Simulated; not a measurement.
PBE against PBE0 for WCl5 (SMILES [Cl][W]([Cl])([Cl])([Cl])[Cl]). Each level is taken at its own relaxed geometries (where no basis is named, def2-TZVP with def2 ECPs; DFT functionals carry a dispersion term only where D3 is named).

The structure compared is the lowest at PBE0 among those that both levels reach and that pass the checks made (modes over 15 cm⁻¹, clear bonding, no singlet with degenerate open orbitals and, where defined, T1 under 0.022 for singlets or 0.03 for open shells and <S²> within 0.1 of the pure value). Its geometry at PBE:

```xyz
6

W     -0.0040     0.0332     0.0196
Cl     1.8476    -0.4551    -1.1764
Cl     0.9497    -0.9901     1.8786
Cl    -0.9506     0.9954    -1.8754
Cl    -1.6165    -1.5466     0.0007
Cl    -0.2261     1.9632     1.1529
```
Charge 0, spin multiplicity 2.

```tsv
quantity	PBE	r2SCAN	B3LYP (VWN5)	PBE0
shortest Cl–W bond of the doublet (Å)	2.249	2.240	2.251	…
longest Cl–W bond of the doublet (Å)	2.327	2.319	2.332	…
highest mode of the doublet (cm⁻¹)	406	419	409	…
harmonic zero-point energy of the doublet (kcal/mol)	3.87	4.00	3.90	…
```

Q: Estimate the withheld PBE0 values from the levels shown.

A: 
- shortest Cl–W bond of the doublet (Å), PBE0: 2.228
- longest Cl–W bond of the doublet (Å), PBE0: 2.307
- highest mode of the doublet (cm⁻¹), PBE0: 426
- harmonic zero-point energy of the doublet (kcal/mol), PBE0: 4.04

PBE − PBE0: shortest Cl–W bond of the doublet (Å) +0.021; longest Cl–W bond of the doublet (Å) +0.020; highest mode of the doublet (cm⁻¹) -19; harmonic zero-point energy of the doublet (kcal/mol) -0.18.

Open shells are unrestricted. Only some starts were tried; other isomers or loose complexes may lie lower. Multiplicity 4 is left out (borderline bonding at PBE0). Modes are matched by rank, not by symmetry. The multiplicity alone is fixed; the levels may sit in different spatial states. 

PBE0 is itself an approximate functional, so these are differences between two approximations. Differences are taken before rounding.
Like structures have the same bonds, angles within 12° and torsions within 30°; open shells and d-metal species must also agree within 0.045 Å and 12 % in the top mode, and such a diatomic may not be both longer by over 0.015 Å and stiffer by over 3 % at one level, to screen out the grossest mismatches of electronic state.
Spin–orbit coupling is left out, which matters for heavy atoms.
Bonds are judged by distance (1.2 times the sum of covalent radii, 1.32 for bridging hydrogen, 1.5 where pieces are held stiffly; atoms across a flat four-ring of two O, N, S or halogen bridges, and doubly bridged s-block atoms, are not joined).
